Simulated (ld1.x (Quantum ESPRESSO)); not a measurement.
## Building the PAW potential for ytterbium (Yb) (PBE, fully relativistic).

The input file (ld1.x (Quantum ESPRESSO) 7.5):

```
&input
   title='Yb', zed=70., rel=2, dft='PBE', iswitch=3,
   config='[Xe] 4f14 5d0.5 6s1.5 6p0', rel_dist='average',
   nld=7, rlderiv=3.75, eminld=-6.0, emaxld=5.0, deld=0.02
 /
 &inputp
   pseudotype=3, lpaw=.true., tm=.true., lloc=-1, rcloc=2.10,
   nlcc=.false.,
   which_augfun='PSQ', rmatch_augfun_nc=.true.,
   file_pseudopw='Yb.UPF', file_wfcaegen='ae.wfc', file_wfcncgen='nc.wfc', file_beta='beta', file_chi='chi', file_wfcusgen='us.wfc'
 /
8
5S  1  0   2.00   0.00  1.70  2.30  0.0
6S  2  0   1.50   0.00  1.70  2.30  0.0
5P  2  1   6.00   0.00  2.00  2.65  0.0
6P  3  1   0.00   0.00  2.00  2.65  0.0
5D  3  2   0.50   0.00  2.50  3.45  0.0
5D  3  2   0.00   0.90  2.50  3.45  0.0
4F  4  3  14.00   0.00  0.60  0.80  0.0
4F  4  3   0.00   1.00  0.60  0.80  0.0
 &test
   configts(1)='4f14 5s2 5p6 5d0.5 6s1.5 6p0'
 /
```

Command:

```bash
ld1.x < Yb.in > Yb.out
```

Resulting log (shortened: banner, matrices, multipoles, cross overlaps and the repeated all-electron block are left out):

```
[... start of the log left out ...]
     Speed at rcutus      0.317 a.u.,  v/c =  0.002315,  (v/c)^2 =  0.00000536

     Wfc 5D LC norm =  0.99996678 SC norm =  0.00003075 missing  0.00000247
     Speed at rcutus      0.316 a.u.,  v/c =  0.002306,  (v/c)^2 =  0.00000532

     Wfc 4F LC norm =  0.99929247 SC norm =  0.00070753 missing  0.00000000
     Speed at rcutus      3.914 a.u.,  v/c =  0.028559,  (v/c)^2 =  0.00081564

     Wfc 4F LC norm =  0.99931513 SC norm =  0.00068483 missing  0.00000004
     Speed at rcutus      3.924 a.u.,  v/c =  0.028633,  (v/c)^2 =  0.00081983
      Wfc-us  5S rcutus= 2.285  Estimated cut-off energy=    10.93 Ry
      Wfc-us  6S rcutus= 2.285  Estimated cut-off energy=    22.29 Ry
      Wfc-us  5P rcutus= 2.655  Estimated cut-off energy=    12.47 Ry
      Wfc-us  5P rcutus= 2.655  Estimated cut-off energy=    12.27 Ry
      Wfc-us  6P rcutus= 2.655  Estimated cut-off energy=    23.42 Ry
      Wfc-us  6P rcutus= 2.655  Estimated cut-off energy=    23.02 Ry
      Wfc-us  5D rcutus= 3.409  Estimated cut-off energy=     9.71 Ry
      Wfc-us  5D rcutus= 3.409  Estimated cut-off energy=     9.67 Ry
      Wfc-us  5D rcutus= 3.409  Estimated cut-off energy=    18.25 Ry
      Wfc-us  5D rcutus= 3.409  Estimated cut-off energy=    18.07 Ry
      Wfc-us  4F rcutus= 0.800  Estimated cut-off energy=   244.47 Ry
      Wfc-us  4F rcutus= 0.800  Estimated cut-off energy=   244.23 Ry
      Wfc-us  4F rcutus= 0.800  Estimated cut-off energy=   251.01 Ry
      Wfc-us  4F rcutus= 0.800  Estimated cut-off energy=   250.04 Ry

     Required augmentation: PSQ   radius:    3.450000

     Q pseudized with Bessel functions
     Expected ecutrho=    1533.4014 due to l1=  3   l2=  3

 %%%%%%%%%%%%%%%%%%%%%%%%%%%%%%%%%%%%%%%%%%%%%%%%%%%%%%%%%%%%%%%%%%%%%%%%%%%%%%
     Error in routine new_paw_hamiltonian (1):
     negative rho
 %%%%%%%%%%%%%%%%%%%%%%%%%%%%%%%%%%%%%%%%%%%%%%%%%%%%%%%%%%%%%%%%%%%%%%%%%%%%%%

     stopping ...
```

The run stopped because the spherical valence density built from the smooth waves and the augmentation charge turned negative at some radius.

The run took about 0.56 s on one core of a shared server CPU.
